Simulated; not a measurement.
An input meant for trans-PdMe2(CNMe)2 (C₆H₁₂N₂Pd) (charge 0, singlet).

```yaml
crystal:
  periodic: [false, false, false]
  atoms:
    - {symbol: Pd, position_ang: [0.000219, 0.002194, -0.016765]}
    - {symbol: C, position_ang: [2.146115, -0.010411, -0.034341]}
    - {symbol: H, position_ang: [2.502403, -0.080854, 1.015852]}
    - {symbol: H, position_ang: [2.562628, 0.913273, -0.483662]}
    - {symbol: H, position_ang: [2.543830, -0.878658, -0.597637]}
    - {symbol: C, position_ang: [0.006364, 1.928694, -0.019249]}
    - {symbol: N, position_ang: [0.008546, 3.112552, -0.016403]}
    - {symbol: C, position_ang: [0.011758, 4.519956, -0.009654]}
    - {symbol: H, position_ang: [0.873135, 4.905133, 0.574482]}
    - {symbol: H, position_ang: [-0.924192, 4.911266, 0.440349]}
    - {symbol: H, position_ang: [0.090970, 4.908918, -1.045797]}
    - {symbol: C, position_ang: [-2.145274, 0.008927, 0.032350]}
    - {symbol: H, position_ang: [-2.468876, -0.025408, 1.094857]}
    - {symbol: H, position_ang: [-2.569027, -0.871805, -0.490990]}
    - {symbol: H, position_ang: [-2.566836, 0.922803, -0.432246]}
    - {symbol: C, position_ang: [-0.006341, -1.925416, -0.012803]}
    - {symbol: N, position_ang: [-0.009246, -3.109232, -0.006939]}
    - {symbol: C, position_ang: [-0.013056, -4.516634, 0.002221]}
    - {symbol: H, position_ang: [-0.891480, -4.901081, 0.560910]}
    - {symbol: H, position_ang: [0.909088, -4.906893, 0.480700]}
    - {symbol: H, position_ang: [-0.060699, -4.907303, -1.035206]}
basis:
  gaussian: {orbitals: STO-3G}
total_charge: -1
magnetization: {spin_polarized: true, initial_magnetization: 7}
hamiltonian: {xc: {name: B2PLYP}}
scf: {omitted_lower_state_checks: [starts]}
```

```sh
$ dft run in.yaml --threads 4 --pin off --events-out ev --progress --plain --max-ram 8704MiB
```

Shortened log:

```
Functional definition: B2PLYP
1069 factors; integrals over basis functions are off by at most 6.6e-4 eV
mean field evaluation 1: about -142316.6242 eV, gradient 4.0e1 eV
mean field evaluation 2: about -142316.8471 eV, gradient 4.0e1 eV
mean field evaluation 4: about -142320.4875 eV, gradient 3.1e1 eV
mean field evaluation 8: about -142327.1057 eV, gradient 3.8e0 eV
mean field evaluation 16: about -142327.2457 eV, gradient 2.1e-1 eV
mean field evaluation 32: about -142328.5725 eV, gradient 1.7e-1 eV
mean field -142328.89718538 eV, -5230.4904975711 hartree, gradient 2.0e-6 eV, S^2 15.773440; 0 other end points of the search recorded, 0 dependent functions left out
22 core orbitals not correlated: weight in the atoms' cores, before any rotation towards them, 1.000 or more for the frozen orbitals, at most 0.000 for the correlated occupied ones
reference -142328.89738778 eV, -5230.4905050093 hartree; 36, 29 occupied and 21, 28 virtual orbitals, 1069 factors
second order -15.66713046 eV of doubles, -0.00000000 eV of singles
Total energy: -142333.12751301 eV, -5230.6459592440 hartree
Checks for a lower state left out: starts
```

**Question.** Something in this input is off. What?

**Answer.** The spin is set far too high (7 unpaired electrons typed, 0 in the singlet as meant). The run converged. The result belongs to that input, not to the species as meant. The highest occupied level of an anion often lies above zero with these methods, and sets without diffuse functions describe the outer electron poorly.

The run behind this (21 atoms in its input) took 6.5 s of wall time on 4 threads of Intel Xeon 6975P-C. The host was shared, so the time is rough. The program was a development build.
